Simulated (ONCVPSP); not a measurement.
## Cutoff test, selenium, ONCV

selenium (Se), optimised norm-conserving Vanderbilt (ONCV), made with ONCVPSP 4.0.1 (PW91, scalar-relativistic). Core [Ne], reference 3s2 3p6 3d10 4s1.5 4p4.5. Waves: 3s+4s: rc 0.95 bohr, ncon 3, nbas 8, qcut 13.9 1/bohr, 2 projectors; 3p+4p: rc 0.90 bohr, ncon 3, nbas 7, qcut 18.6 1/bohr, 2 projectors; 3d: rc 0.95 bohr, ncon 3, nbas 7, qcut 17.7 1/bohr, 2 projectors, debl 2.9 Ha. Local part: polynomial inside 0.80 bohr (lpopt 5, dvloc0 0 Ha). Core correction: Teter function, fcfact 5.75, rcfact 1.35.

Task: For each optimised wave give the share of its norm inside rc, the residual kinetic energy above qcut (Ha) and the cutoffs (Ha) for errors of 10, 1, 0.1 and 0.01 mHa per electron.

Result:

```json
{"wave": "3s", "norm inside rc": "0.946", "residual KE": "6.4e-07", "10 mHa": "49.4", "1 mHa": "65.0", "0.1 mHa": "76.6", "0.01 mHa": "85.5"}
{"wave": "4s", "norm inside rc": "0.066", "residual KE": "6.2e-07", "10 mHa": "40.0", "1 mHa": "60.4", "0.1 mHa": "74.4", "0.01 mHa": "85.1"}
{"wave": "3p", "norm inside rc": "0.900", "residual KE": "1.2e-08", "10 mHa": "56.0", "1 mHa": "68.4", "0.1 mHa": "81.7", "0.01 mHa": "126.9"}
{"wave": "4p", "norm inside rc": "0.033", "residual KE": "1.3e-09", "10 mHa": "42.0", "1 mHa": "57.1", "0.1 mHa": "69.6", "0.01 mHa": "94.1"}
{"wave": "3d", "norm inside rc": "0.859", "residual KE": "9.4e-07", "10 mHa": "104.0", "1 mHa": "120.8", "0.1 mHa": "134.5", "0.01 mHa": "145.1"}
{"wave": "d projector 2", "norm inside rc": "0.060", "residual KE": "4.1e-07", "10 mHa": "91.6", "1 mHa": "113.3", "0.1 mHa": "129.3", "0.01 mHa": "142.3"}
```

The occupied waves need 121 Ha and 134 Ha for 1 and 0.1 mHa.

The ONCVPSP run behind this took 4.4 s of wall time on one thread (processor not recorded).
